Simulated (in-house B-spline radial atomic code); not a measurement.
Levels of two electrons outside the [Ar] 3d10 4s2 4p6 core along the 38-electron series, above the ground level 4d2 J2; labels give the leading configuration and J, and a prime marks the next level of the same label. Computed with a B-spline radial code for spherical atoms: configuration interaction with many-body perturbation theory for the core, Breit and QED.

| ion | Z | first ionisation energy (eV) | excitation of 4d2 J4' (eV) | core correlation Breit and QED part of 4d2 J4' (eV) | excitation of 4d2 J0' (eV) | core correlation Breit and QED part of 4d2 J0' (eV) | excitation of 4d2 J1 (eV) | core correlation Breit and QED part of 4d2 J1 (eV) | excitation of 4d2 J2'' (eV) | core correlation Breit and QED part of 4d2 J2'' (eV) |
| --- | --- | --- | --- | --- | --- | --- | --- | --- | --- | --- |
| Hg42+ | 80 | 2054.6 | 58.022 | -0.83985 | 71.575 | -0.22862 | 33.092 | -0.44303 | 61.214 | -0.72928 |
| Tl43+ | 81 | ? | ? | ? | ? | ? | ? | ? | ? | ? |
| Pb44+ | 82 | 2231.9 | 66.128 | -0.92924 | 80.179 | -0.30243 | 37.331 | -0.47715 | 69.492 | -0.81176 |
| Bi45+ | 83 | ? | ? | ? | ? | ? | ? | ? | ? | ? |
| Po46+ | 84 | 2416.6 | 75.072 | -1.027 | 89.623 | -0.38153 | 41.99 | -0.51363 | 78.608 | -0.90082 |
| At47+ | 85 | 2511.6 | 79.877 | -1.0792 | 94.678 | -0.42319 | 44.486 | -0.53283 | 83.497 | -0.94796 |
| Rn48+ | 86 | 2608.6 | 84.914 | -1.1335 | 99.966 | -0.46636 | 47.098 | -0.55272 | 88.619 | -0.99691 |

(1) Fill in the row of Tl43+.

(2) Fill in the row of Bi45+.

Results:

(1) first ionisation energy (eV): 2142.3; excitation of 4d2 J4' (eV): 61.973; core correlation Breit and QED part of 4d2 J4' (eV): -0.8835; excitation of 4d2 J0' (eV): 75.775; core correlation Breit and QED part of 4d2 J0' (eV): -0.26488; excitation of 4d2 J1 (eV): 35.161; core correlation Breit and QED part of 4d2 J1 (eV): -0.4598; excitation of 4d2 J2'' (eV): 65.252; core correlation Breit and QED part of 4d2 J2'' (eV): -0.76971.

(2) first ionisation energy (eV): 2323.3; excitation of 4d2 J4' (eV): 70.492; core correlation Breit and QED part of 4d2 J4' (eV): -0.97708; excitation of 4d2 J0' (eV): 84.792; core correlation Breit and QED part of 4d2 J0' (eV): -0.34131; excitation of 4d2 J1 (eV): 39.606; core correlation Breit and QED part of 4d2 J1 (eV): -0.49509; excitation of 4d2 J2'' (eV): 73.942; core correlation Breit and QED part of 4d2 J2'' (eV): -0.85546.

Cost: 7 timed runs behind this needed 52 s to 2.1 min of wall time each (median 76 s), on one thread (processor not recorded).
